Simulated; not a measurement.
A set of 12 reactions (group exchange), with CCSD(T)/CBS values in kJ/mol:

```json
{"reaction": "`[CH3][In]([SiH3])[Cl]` + `[CH3][SnH2][Cl]` → `[SiH3][CH2][SnH2][Cl]` + `[CH3][InH][Cl]`", "ΔE": "32.5"}
{"reaction": "`[CH3][SnH2][CH2][AlH2]` + `[CH3][GeH3]` → `[AlH2][CH2][CH2][GeH3]` + `[CH3][SnH3]`", "ΔE": "71.4"}
{"reaction": "`C[O][In]([Cl])[Cl]` + `CCC(C)Cl` → `C[O][In]([CH3])[Cl]` + `CC(Cl)CCl`", "ΔE": "124.6"}
{"reaction": "`[GaH2][NH][SiH2][SiH2][GeH3]` + CH₄ → `[SiH3][SiH2][GeH3]` + `C[NH][GaH2]`", "ΔE": "143.9"}
{"reaction": "`[F][Mg][F]` + `CC(C)CCl` → `C[CH](C)[Mg][F]` + `FCCl`", "ΔE": "279.3"}
{"reaction": "`C[SiH](N)CS` + `[GaH3]` → `C[SiH](N)[GaH2]` + CH₃SH", "ΔE": "-2.2"}
{"reaction": "`CN[SiH](N)N` + `CCCCC` → `CCCC(C)C` + `N[SiH](N)N`", "ΔE": "-48.1"}
{"reaction": "`CC[SiH]1[AlH][SiH2]1` + `CCCC` → `C[SiH]1[AlH][SiH2]1` + `CCCCC`", "ΔE": "-7.0"}
{"reaction": "`[OH][In]([SH])[O][SiH3]` + `CC(C)C` → `C[CH](C)[In]([OH])[SH]` + `CO[SiH3]`", "ΔE": "132.3"}
{"reaction": "`C[NH][SnH]([Cl])[O]C` + `CC(F)Cl` → `C[O][SnH]([Cl])[Cl]` + `CNC(C)F`", "ΔE": "-123.6"}
{"reaction": "`[GeH3][TeH]` + `C#CS` → `SC#C[TeH]` + GeH₄", "ΔE": "80.3"}
{"reaction": "`[CH3][SnH2][CH2][AlH2]` + `CC(C)C` → `[CH3][SnH2][CH3]` + `CC(C)[CH2][AlH2]`", "ΔE": "31.3"}
```

Calculated with an electronic-structure code (gas phase, PBE0-D4/def2-TZVP geometries, no zero-point term in ΔE). CCSD(T)/CBS is the MP2 limit (def2-TZVPP, def2-QZVPP) plus CCSD(T) − MP2 in def2-TZVPP, frozen cores. This one scheme is used for every species. DFT in def2-TZVPP. B3LYP here is the variant with VWN-RPA as its local correlation; programs differ in this. Elements past krypton have def2 core potentials. For Ga, Ge, In, Mg, Sn, Te outer-core shells are correlated without core-valence functions, which leaves a few kJ/mol of doubt a bond. Scalar relativity is left out up to krypton. Each species was taken in one conformer, which may not be the lowest.

**Question.** Give the mean, mean absolute and largest difference (level minus CCSD(T)/CBS, kJ/mol) for: PBE-D4, ωB97M-V, PBE, r2SCAN, PBE0, B3LYP, MP2/def2-TZVPP, SCS-MP2/def2-TZVPP, CCSD(T)/def2-TZVPP, MP2/def2-QZVPP, SCS-MP2/def2-QZVPP, HF/CBS(def2), MP2/CBS(def2), CCSD/CBS(def2). (Estimate.)

**Answer.** The calculation gave: 
```csv
level,mean,mean absolute,largest
PBE-D4,-5.8,9.0,-27.9
ωB97M-V,-2.3,4.3,-11.9
PBE,-7.2,11.6,-33.2
r2SCAN,-2.3,4.1,-11.0
PBE0,-4.6,7.8,-21.7
B3LYP,-5.6,9.6,-23.6
MP2/def2-TZVPP,0.6,3.1,7.6
SCS-MP2/def2-TZVPP,-0.8,2.2,-6.8
CCSD(T)/def2-TZVPP,-1.9,2.6,-8.1
MP2/def2-QZVPP,1.9,3.7,13.0
SCS-MP2/def2-QZVPP,0.5,2.1,7.2
HF/CBS(def2),-0.2,9.9,25.7
MP2/CBS(def2),2.5,3.8,14.3
CCSD/CBS(def2),0.1,1.8,3.5
```

The largest T1 diagnostic in the set is 0.016, for `[OH][In]([SH])[O][SiH3]` (customary mark 0.02).

CCSD(T)/CBS is a level of theory with its own doubt, and the functionals carry their triple-zeta basis error, so these figures describe this set and don't rank the functionals.

Wall-clock times of runs on species here (3 to 20 atoms): PBE-D4/def2-TZVPP single point (45 runs), 0.3 to 12 s each on 2 to 4 threads, plus one NVIDIA H100 GPU for 5 of the runs; B97M-V/def2-TZVPP single point (35 runs), 0.9 to 19 s each on 2 to 4 threads, plus one NVIDIA H100 GPU for 2 of the runs; wB97M-V/def2-TZVPP single point (45 runs), 0.9 to 35 s each on 2 to 4 threads, plus one NVIDIA H100 GPU for 5 of the runs; CCSD(T)/def2-QZVPP single point (7 runs), 4.8 s to 2.2 min each on 2 to 4 threads; PBE0-D4/def2-TZVP relaxation (44 runs), 0.85 s to 2.6 min each on 2 to 4 threads, plus one NVIDIA H100 GPU for 5 of the runs; PBE0-D4/def2-TZVP vibrational analysis (34 runs), 1.7 s to 8.3 min each on 2 to 4 threads, plus one NVIDIA H100 GPU for one of the runs. They ran on various AMD EPYC, Arm Neoverse and Intel Xeon processors (where recorded). Some hosts and some GPUs were shared, so the times are rough. The program was a development build.
